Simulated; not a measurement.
Problem. The table gives one normalised radial function P(r) = r R(r) of No99+ in [He] 2s1 (r in bohr). Calculated with a radial shooting solver on a logarithmic mesh with Libxc functionals: scalar-relativistic Kohn-Sham, exchange-only LDA, spin-polarised, spherical densities, point nucleus; open shells are filled with parallel spins first (spin-orbit coupling, left out, can overturn this in heavy ions).

| r | P |
|---|---|
| 0.001237 | 4.5674 |
| 0.001362 | 4.8085 |
| 0.001487 | 5.0350 |
| 0.001637 | 5.2872 |
| 0.001787 | 5.5221 |
| 0.001967 | 5.7810 |
| 0.002148 | 6.0193 |
| 0.002365 | 6.2783 |
| 0.002582 | 6.5128 |
| 0.002842 | 6.7630 |
| 0.003104 | 6.9845 |
| 0.003417 | 7.2143 |
| 0.003731 | 7.4109 |
| 0.004107 | 7.6059 |
| 0.004485 | 7.7630 |
| 0.004936 | 7.9062 |
| 0.00539 | 8.0075 |
| 0.005934 | 8.0802 |
| 0.006479 | 8.1080 |
| 0.007132 | 8.0913 |
| 0.007788 | 8.0291 |
| 0.008573 | 7.9063 |
| 0.009362 | 7.7410 |
| 0.01031 | 7.5013 |
| 0.01125 | 7.2270 |
| 0.01239 | 6.8695 |
| 0.01353 | 6.4913 |
| 0.01489 | 6.0289 |
| 0.01626 | 5.5658 |
| 0.0179 | 5.0273 |
| 0.01954 | 4.5130 |
| 0.02151 | 3.9421 |
| 0.02349 | 3.4218 |
| 0.02586 | 2.8710 |
| 0.02824 | 2.3933 |
| 0.03108 | 1.9133 |
| 0.03394 | 1.5193 |
| 0.03736 | 1.1460 |
| 0.0408 | 0.8584 |
| 0.04491 | 0.6038 |
| 0.04904 | 0.4216 |
| 0.05398 | 0.2727 |
| 0.05895 | 0.1750 |
| 0.06489 | 0.1023 |
| 0.07085 | 0.0594 |
| 0.07799 | 0.0307 |
| 0.08517 | 0.0158 |
| 0.09375 | 0.0071 |
| 0.1024 | 0.0031 |
| 0.1127 | 0.0012 |
| 0.1231 | 0.0004 |
| 0.1355 | 0.0001 |
| 0.1479 | 0.0000 |
| 0.1628 | 0.0000 |

Which n and l does it have? It may be an empty orbital.

Solution. n = 1, l = 0: the number of nodes gives n - l - 1 = 0, the rise at small r (about r^(l+1), flatter next to the nucleus through relativity) gives l, and the extent must fit the shell. The curve is that of 1s down; the table hardly tells the two spins apart. 1s down: eigenvalue -165739 eV, 0 radial nodes, <r> = 0.0115 bohr, 90 % of the charge inside 0.0216 bohr.

The calculation behind this took 0.06 s of wall time on one thread (processor not recorded).
